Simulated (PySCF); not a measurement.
C2H7NOSi2. Atoms are numbered in the order given.

```xyz
13

N      1.5094     1.5243    -0.4970
Si     0.6740     0.1253     0.0330
O      1.8205    -0.6753     0.9532
C     -0.2302    -1.0263    -1.1751
C     -1.5382    -0.9250    -0.8182
Si    -1.6001     0.3047     0.6309
H      1.0408     2.3502    -0.8480
H      2.5076     1.5202    -0.6775
H      1.6378    -1.6083     1.1145
H      0.1112    -1.6645    -2.0031
H     -2.3419    -1.4735    -1.3283
H     -2.3787     1.5529     0.3482
H     -2.1311    -0.2576     1.9126
```

Geometry optimised at B3LYP-D3(BJ)/def2-SVP. The structure was generated by enumeration; whether it is a known compound was not checked. Other conformers were not sampled.

These are PBE0/def2-TZVP in PySCF values and carry that method's errors.

ESP charges are fitted to the potential on shells at 1.4 to 2.0 van der Waals radii. Atomic charges (e):

| atom | Mulliken | Löwdin | ESP fit | IAO | meta-Löwdin |
|---|---|---|---|---|---|
| N1 | -0.64 | -0.24 | -1.12 | -0.87 | -0.74 |
| Si2 | 0.61 | -0.01 | 0.85 | 1.14 | 0.99 |
| O3 | -0.53 | -0.12 | -0.65 | -0.80 | -0.75 |
| C4 | -0.29 | -0.25 | -0.47 | -0.46 | -0.37 |
| C5 | -0.18 | -0.27 | -0.10 | -0.38 | -0.30 |
| Si6 | 0.03 | 0.21 | -0.04 | 0.37 | 0.27 |
| H7 | 0.24 | 0.16 | 0.41 | 0.28 | 0.25 |
| H8 | 0.24 | 0.16 | 0.45 | 0.28 | 0.25 |
| H9 | 0.32 | 0.18 | 0.40 | 0.37 | 0.35 |
| H10 | 0.12 | 0.12 | 0.19 | 0.15 | 0.12 |
| H11 | 0.12 | 0.12 | 0.13 | 0.15 | 0.12 |
| H12 | -0.02 | -0.03 | -0.01 | -0.12 | -0.09 |
| H13 | -0.02 | -0.03 | -0.04 | -0.11 | -0.08 |

### Question
Give the Mayer and Wiberg (Löwdin basis) orders of the bonds. (The exact figures need the calculation; the answer reports its results.)

### Answer

```json
[
 {"bond": "N1–Si2", "Mayer": "1.19", "Wiberg": "1.54"},
 {"bond": "Si2–O3", "Mayer": "1.17", "Wiberg": "1.62"},
 {"bond": "Si2–C4", "Mayer": "0.88", "Wiberg": "1.04"},
 {"bond": "C4–C5", "Mayer": "1.81", "Wiberg": "2.05"},
 {"bond": "Si2–Si6", "Mayer": "0.91", "Wiberg": "0.96"},
 {"bond": "C5–Si6", "Mayer": "0.95", "Wiberg": "1.12"},
 {"bond": "N1–H7", "Mayer": "0.91", "Wiberg": "0.96"},
 {"bond": "N1–H8", "Mayer": "0.91", "Wiberg": "0.95"},
 {"bond": "O3–H9", "Mayer": "0.88", "Wiberg": "1.02"},
 {"bond": "C4–H10", "Mayer": "0.93", "Wiberg": "0.87"},
 {"bond": "C5–H11", "Mayer": "0.93", "Wiberg": "0.87"},
 {"bond": "Si6–H12", "Mayer": "0.93", "Wiberg": "0.94"},
 {"bond": "Si6–H13", "Mayer": "0.94", "Wiberg": "0.94"}
]
```
